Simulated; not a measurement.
Input for the program:
Input:
```yaml
crystal:
  periodic: [false, false, false]
  atoms:
    - {symbol: P, position_ang: [-0.00000000, -0.00000000, -0.08742886]}
    - {symbol: H, position_ang: [0.00000000, 0.00000000, 1.31143294]}
basis:
  gaussian:
    orbitals: def2-SVP
hamiltonian:
  xc: b3lyp5
magnetization: {spin_polarized: true, initial_magnetization: 2}
accuracy: high
```

**Question.** Give the total energy at the level B3LYP5/def2-SVP.

**Answer.** -341.7267 Eh

**Question.** Give the <S^2> at the level B3LYP5/def2-SVP.

**Answer.** 2.005

**Question.** Give the number of basis functions at the level B3LYP5/def2-SVP.

**Answer.** 23
